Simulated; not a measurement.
Isolated molecules relaxed with PBE0-D4/def2-TZVP; ΔE leaves out vibrations. CCSD(T)/CBS is the MP2 limit (def2-TZVPP, def2-QZVPP) plus CCSD(T) − MP2 in def2-TZVPP, frozen cores. DFT in def2-TZVPP. B3LYP here is the variant with VWN-RPA as its local correlation; programs differ in this. HSE06 is defined as in plane-wave codes. Each species was taken in one conformer, which may not be the lowest.

Reaction (redistribution): `C#C[SiH2]P` + `[AlH2][N]1C[SiH2]1` → `C#C[SiH2][AlH2]` + `PN1C[SiH2]1`

`C#C[SiH2]P`:

Cartesian coordinates in Å:
```
C 0.807 -2.407 -0.118
C 0.710 -1.205 -0.088
Si 0.511 0.606 -0.040
P -1.646 1.074 -0.494
H 0.897 -3.469 -0.145
H 1.354 1.218 -1.098
H 0.962 1.096 1.287
H -2.088 0.656 0.790
H -1.507 2.432 -0.095
```

`[AlH2][N]1C[SiH2]1`:

Z-matrix (Å, degrees):
```
C
N 1 1.493
Si 1 1.826 2 61.1
H 1 1.089 2 115.6 3 112.5
H 1 1.089 2 115.6 3 -112.5
Al 2 1.764 1 137.4 3 180.0
H 3 1.480 1 121.4 2 102.9
H 3 1.480 1 121.4 2 -102.9
H 6 1.584 2 117.0 1 -180.0
H 6 1.585 2 119.1 1 0.0
```

`C#C[SiH2][AlH2]`:

```xyz
9

C    -0.314    0.454   -2.383
C     0.267    0.109   -1.382
Si    1.008   -0.380    0.222
Al   -0.851    0.035    1.774
H    -0.808    0.756   -3.278
H     2.218    0.457    0.448
H     1.440   -1.800    0.120
H    -1.924   -1.101    2.053
H    -1.037    1.471    2.426
```

`PN1C[SiH2]1`:

```xyz
10

P     1.187    0.495   -1.516
N     0.430    0.347   -0.015
C    -0.202   -0.827    0.633
Si   -0.921    0.844    0.896
H     0.423   -0.426   -2.303
H     2.240   -0.451   -1.341
H     0.414   -1.328    1.377
H    -0.711   -1.518   -0.041
H    -0.682    1.658    2.108
H    -2.178    1.205    0.201
```

| level | ΔE (kJ/mol) | difference from CCSD(T)/CBS |
| --- | --- | --- |
| LDA (SPW92) | 131.8 | -10.7 |
| PBE-D4 | 131.4 | -11.1 |
| revPBE-D4 | 129.7 | -12.8 |
| BLYP-D4 | 136.5 | -6.0 |
| r2SCAN-D4 | 143.8 | 1.3 |
| PBE0-D4 | 132.6 | -9.9 |
| B3LYP-D4 | 137.2 | -5.3 |
| HSE06-D4 | 132.4 | -10.1 |
| CAM-B3LYP-D4 | 138.3 | -4.2 |
| ωB97X-V | 135.6 | -6.9 |
| ωB97M-V | 142.0 | -0.5 |
| B2PLYP | 142.6 | 0.1 |
| PBE-QIDH | 139.8 | -2.7 |
| PBE | 131.5 | -11.0 |
| revPBE | 130.7 | -11.8 |
| BLYP | 136.9 | -5.6 |
| r2SCAN | 143.8 | 1.3 |
| PBE0 | 132.7 | -9.8 |
| B3LYP | 137.4 | -5.1 |
| r2SCANh | 143.3 | 0.8 |
| r2SCAN0 | 142.2 | -0.3 |
| HSE06 | 132.5 | -10.0 |
| BHLYP | 137.9 | -4.6 |
| CAM-B3LYP | 138.5 | -4.0 |
| LC-ωPBE | 135.3 | -7.2 |
| RPA@PBE/def2-TZVPP | 138.4 | -4.1 |
| HF/def2-SVP | 139.6 | -2.9 |
| MP2/def2-SVP | 153.8 | 11.3 |
| CCSD/def2-SVP | 145.6 | 3.1 |
| CCSD(T)/def2-SVP | 146.2 | 3.7 |
| HF/def2-TZVPP | 134.1 | -8.4 |
| MP2/def2-TZVPP | 150.0 | 7.5 |
| CCSD/def2-TZVPP | 141.2 | -1.3 |
| CCSD(T)/def2-TZVPP | 142.6 | 0.1 |
| HF/def2-QZVPP | 134.1 | -8.4 |
| MP2/def2-QZVPP | 150.0 | 7.5 |
| SCS-MP2/def2-QZVPP | 145.5 | 3.0 |
| HF/CBS(def2) | 134.1 | -8.4 |
| MP2/CBS(def2) | 150.0 | 7.5 |
| CCSD/CBS(def2) | 141.2 | -1.3 |
| CCSD(T)/CBS | 142.5 | 0 |

Largest T1 diagnostic among the species: 0.014.

Leaving LDA and LC-ωPBE aside and taking each functional with its dispersion term where it has one, the values, not all of them listed here, spread over 17.8 kJ/mol, from revPBE-D4 to B97M-V. At CCSD(T), def2-SVP lies +3.7 kJ/mol from the extrapolated value and def2-TZVPP +0.1 kJ/mol.

CCSD(T)/CBS has its own doubt, a few kJ/mol and more with outer-core shells, so smaller differences from it don't rank the levels.

Wall-clock times of runs on species here (9 to 10 atoms): revPBE-D4/def2-TZVPP single point (4 runs), 2 to 4.5 s each; PBE-D4/def2-TZVPP single point (4 runs), 2.7 to 5.5 s each; CAM-B3LYP-D4/def2-TZVPP single point (4 runs), 3.2 to 7.5 s each; wB97X-V/def2-TZVPP single point (4 runs), 6 to 17 s each; MP2/def2-QZVPP single point (4 runs), 21 to 40 s each; PBE0-D4/def2-TZVP vibrational analysis (4 runs), 2 to 4.1 min each. They ran on 2 threads of various Arm Neoverse and Intel Xeon processors. The hosts were shared, so the times are rough. The program was a development build.
